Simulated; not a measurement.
Reactions of C$_{2}$H$_{6}$F$_{3}$NSn (`C[N](C)[Sn]([F])([F])[F]`).

Isolated molecules relaxed with PBE0-D4/def2-TZVP; ΔE leaves out vibrations. CCSD(T)/CBS is the MP2 limit (def2-TZVPP, def2-QZVPP) plus CCSD(T) − MP2 in def2-TZVPP, frozen cores. This one scheme is used for every species. Functionals use def2-TZVPP. Elements past krypton have def2 core potentials. For Br, In, Sn outer-core shells are correlated without core-valence functions, which leaves a few kJ/mol of doubt a bond. Scalar relativity is left out up to krypton. Each species was taken in one conformer, which may not be the lowest.

```json
{"reaction": "`C[N](C)[Sn]([F])([F])[F]` + `O=C=NP` → `O=C=[N][Sn]([F])([F])[F]` + `CN(C)P`", "B2PLYP (kcal/mol)": "-3.6", "HF/CBS(def2) (kcal/mol)": "-7.2", "r2SCAN-D4 (kcal/mol)": "-3.6", "PBE-D4 (kcal/mol)": "-2.4"}
{"reaction": "`C[N](C)[Sn]([F])([F])[F]` + `[OH][Sn][Br]` → `[F][Sn]([F])([F])[Br]` + `C[N](C)[Sn][OH]`", "B2PLYP (kcal/mol)": "4.9", "HF/CBS(def2) (kcal/mol)": "7.6", "r2SCAN-D4 (kcal/mol)": "4.3", "PBE-D4 (kcal/mol)": "4.0"}
{"reaction": "`C[N](C)[Sn]([F])([F])[F]` + `C#C` → `C#[C][Sn]([F])([F])[F]` + `CNC`", "B2PLYP (kcal/mol)": "-2.1", "HF/CBS(def2) (kcal/mol)": "-5.3", "r2SCAN-D4 (kcal/mol)": "-1.2", "PBE-D4 (kcal/mol)": "-0.8"}
{"reaction": "`C[N](C)[Sn]([F])([F])[F]` + `C=[CH][InH2]` → `C=[CH][Sn]([F])([F])[F]` + `C[N](C)[InH2]`", "B2PLYP (kcal/mol)": "-9.2", "HF/CBS(def2) (kcal/mol)": "-6.0", "r2SCAN-D4 (kcal/mol)": "-9.5", "PBE-D4 (kcal/mol)": "-10.0"}
{"reaction": "`C[N](C)[Sn]([F])([F])[F]` + `O[SiH3]` → `[F][Sn]([F])([F])[O][SiH3]` + `CNC`", "B2PLYP (kcal/mol)": "-5.4", "HF/CBS(def2) (kcal/mol)": "-10.5", "r2SCAN-D4 (kcal/mol)": "-4.8", "PBE-D4 (kcal/mol)": "-3.3"}
{"reaction": "`C[N](C)[Sn]([F])([F])[F]` + `O[SiH](O)S` → `[F][Sn]([F])([F])[SH]` + `CN(C)[SiH](O)O`", "B2PLYP (kcal/mol)": "-15.4", "HF/CBS(def2) (kcal/mol)": "-17.0", "r2SCAN-D4 (kcal/mol)": "-15.5", "PBE-D4 (kcal/mol)": "-14.7"}
{"reaction": "`C[N](C)[Sn]([F])([F])[F]` + HCl → `[F][Sn]([F])([F])[Cl]` + `CNC`", "B2PLYP (kcal/mol)": "-16.5", "HF/CBS(def2) (kcal/mol)": "-21.5", "r2SCAN-D4 (kcal/mol)": "-16.9", "PBE-D4 (kcal/mol)": "-16.0"}
```

**Question.** Give the CCSD(T)/CBS values in the same order. (Estimate.)

**Answer.** The program gave: -4.0, 5.1, -0.7, -9.1, -4.6, -14.3, -14.4 kcal/mol.

Largest T1 diagnostic: 0.017, for `C[N](C)[Sn][OH]`.

Wall-clock times of runs on species here (2 to 15 atoms): PBE-D4/def2-TZVPP single point (20 runs), 0.25 to 13 s each on 2 to 8 threads, plus one NVIDIA H100 GPU for 2 of the runs; r2SCAN-D4/def2-TZVPP single point (20 runs), 0.6 to 14 s each on 2 to 8 threads, plus one NVIDIA H100 GPU for 2 of the runs; PBE0-D4/def2-TZVP relaxation (20 runs), 0.65 to 51 s each on 2 to 8 threads, plus one NVIDIA H100 GPU for 2 of the runs; PBE0-D4/def2-TZVP vibrational analysis (19 runs), 1.5 s to 4.2 min each on 2 to 8 threads, plus one NVIDIA H100 GPU for one of the runs. They ran on various AMD EPYC, Arm Neoverse and Intel Xeon processors (where recorded). Some hosts and some GPUs were shared with other jobs. The program was a development build.
